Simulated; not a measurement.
Reactions of H₅OPSSi (`O[SiH](P)S`).

Gas-phase electronic energies from the program, PBE0-D4/def2-TZVP geometries. CCSD(T)/CBS adds triple-zeta CCSD(T) − MP2 to the extrapolated MP2 energy (def2 sets, frozen cores). This one scheme is used for every species. Functionals use def2-TZVPP. B3LYP here is the variant with VWN-RPA as its local correlation; programs differ in this. For Ge outer-core shells are correlated without core-valence functions, which leaves a few kJ/mol of doubt a bond. Scalar relativity is left out up to krypton. One conformer a species, not always the lowest.

```tsv
reaction	PBE-D4 (kJ/mol)	r2SCAN-D4 (kJ/mol)	B3LYP-D4 (kJ/mol)
`O[SiH](P)S` + `CO[SiH2]SC` → `CO[SiH2]P` + `CS[SiH](O)S`	5	5	6
`O[SiH](P)S` → `O[Si]S` + PH₃	161	178	152
`O[SiH](P)S` + SiH₄ → `O[SiH]([SiH3])P` + H₂S	63	72	70
`O[SiH](P)S` + `OCS` → `OCSP` + `O[SiH2]S`	4	3	2
`O[SiH](P)S` + `O[SiH2]O[SiH2][SiH3]` → `O[SiH](S)[SiH2][SiH3]` + `O[SiH2]OP`	122	134	130
`O[SiH](P)S` + `C[SiH](F)CO` → `C[SiH](F)P` + `OC[SiH](O)S`	-1	-1	-1
`O[SiH](P)S` + `O=C=N[SiH2]O` → `O[SiH2][SiH](O)S` + `O=C=NP`	134	149	141
`O[SiH](P)S` + `CC` → `CC[SiH](O)P` + H₂S	79	81	77
`O[SiH](P)S` + `C[SiH2][GeH2][OH]` → `C[SiH2][GeH2][PH2]` + `O[SiH](O)S`	-89	-97	-97
`O[SiH](P)S` + H₂ → `O[SiH2]S` + PH₃	14	9	2
```

(1) Give the CCSD(T)/CBS values in the same order. (Best estimate.)

Largest T1 diagnostic: 0.017, for `O=C=NP`.

Results:

(1) Computed: 5, 166, 72, 5, 134, -1, 151, 76, -100, 3 kJ/mol.

Wall-clock times of runs on species here: PBE0-D4/def2-TZVP vibrational analysis (18 runs), 0.15 s to 5.6 min each. They ran on 2 to 4 threads of various AMD EPYC, Arm Neoverse and Intel Xeon processors (where recorded), plus one NVIDIA H100 GPU for one of the runs. Some shared hosts and GPUs; development build.
